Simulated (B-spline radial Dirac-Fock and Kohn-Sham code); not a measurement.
## Ionisation of each subshell: Ds³⁶⁺

System: Ds³⁶⁺ in the configuration [Xe] 4f14 5d6 (predicted ground configuration); nuclear rms radius 6.0522 fm (A = 282).

Calculated with a radial atomic solver, using ΔSCF Dirac-Fock with Breit, self-energy and vacuum polarisation, finite nucleus, configuration average. Electron correlation is not included. Energies are counted from the vacuum level.

All terms are in eV, carry their sign (relaxation lowers the binding energy) and add up to the binding energy; ⟨r⟩ is the mean radius of the orbital in the initial state.

| subshell | −ε (Koopmans) | relaxation | Gaunt | retardation | self-energy | vacuum polarisation | binding energy | ⟨r⟩ (bohr) |
| --- | --- | --- | --- | --- | --- | --- | --- | --- |
| 1s | 184399.9 | -109.16 | -1019.30 | 98.60 | -746.57 | 252.10 | 182875.6 | 0.010 |
| 2s | 38288.4 | -57.41 | -140.12 | 12.01 | -141.03 | 47.87 | 38009.7 | 0.042 |
| 2p1/2 | 37231.9 | -65.23 | -230.58 | 17.08 | -29.20 | 11.16 | 36935.1 | 0.033 |
| 2p3/2 | 27441.0 | -53.78 | -127.69 | 33.91 | -12.60 | -1.26 | 27279.6 | 0.046 |
| 3s | 11152.4 | -27.13 | -30.97 | 2.97 | -32.69 | 11.58 | 11076.1 | 0.110 |
| 3p1/2 | 10652.8 | -29.30 | -49.04 | 2.82 | -7.67 | 3.02 | 10572.6 | 0.102 |
| 3p3/2 | 8273.7 | -23.54 | -26.71 | 7.42 | -3.72 | -0.41 | 8226.7 | 0.125 |
| 3d3/2 | 7507.8 | -27.77 | -21.05 | 2.25 | 1.65 | -0.46 | 7462.5 | 0.107 |
| 3d5/2 | 7094.0 | -26.07 | -15.14 | 2.44 | 0.69 | -0.41 | 7055.5 | 0.113 |
| 4s | 3996.0 | -8.36 | -8.58 | 0.87 | -9.37 | 3.35 | 3973.9 | 0.236 |
| 4p1/2 | 3754.4 | -8.77 | -13.32 | 0.76 | -2.05 | 0.87 | 3731.8 | 0.231 |
| 4p3/2 | 3065.9 | -6.35 | -6.75 | 2.06 | -0.97 | -0.15 | 3053.8 | 0.272 |
| 4d3/2 | 2691.4 | -7.04 | -4.63 | 0.46 | 0.52 | -0.15 | 2680.6 | 0.263 |
| 4d5/2 | 2576.4 | -6.40 | -3.09 | 0.53 | 0.26 | -0.14 | 2567.6 | 0.274 |
| 4f5/2 | 2088.7 | -7.70 | -1.19 | -0.01 | 0.54 | -0.12 | 2080.3 | 0.252 |
| 4f7/2 | 2055.2 | -7.35 | -0.46 | 0.01 | 0.42 | -0.11 | 2047.7 | 0.257 |
| 5s | 1791.2 | -1.38 | -2.81 | 0.29 | -2.99 | 1.07 | 1785.4 | 0.454 |
| 5p1/2 | 1676.4 | -1.42 | -4.15 | 0.23 | -0.63 | 0.27 | 1670.7 | 0.459 |
| 5p3/2 | 1456.3 | -0.96 | -2.14 | 0.69 | -0.30 | -0.05 | 1453.5 | 0.522 |
| 5d | 1265.6 | -0.87 | -1.09 | 0.18 | 0.12 | -0.05 | 1263.9 | 0.552 |

For the deepest level, K (1s), the Breit terms make up -0.503 % of the binding energy, QED -0.270 % and orbital relaxation -0.060 %.

Spin-orbit splittings: 2p 9655.6 eV, 3p 2345.9 eV, 3d 406.9 eV, 4p 678.1 eV, 4d 113.0 eV, 4f 32.58 eV, 5p 217.2 eV.

Going to the tabulated ground configuration of the next ion removes an electron from O4,5 (5d), computed at 1263.9 eV. NIST lists 1250 ± 5 eV as the ionisation energy of this species (theoretical), -13.90 eV from the computed value. Where a p, d or f shell is open in either ion the computed value averages over both j values and all terms, while the table refers to the lowest levels; that difference holds spin-orbit splitting (largest in heavy or highly charged ions), term energies where several electrons share open shells, and correlation, and it can reach 10 % or more.
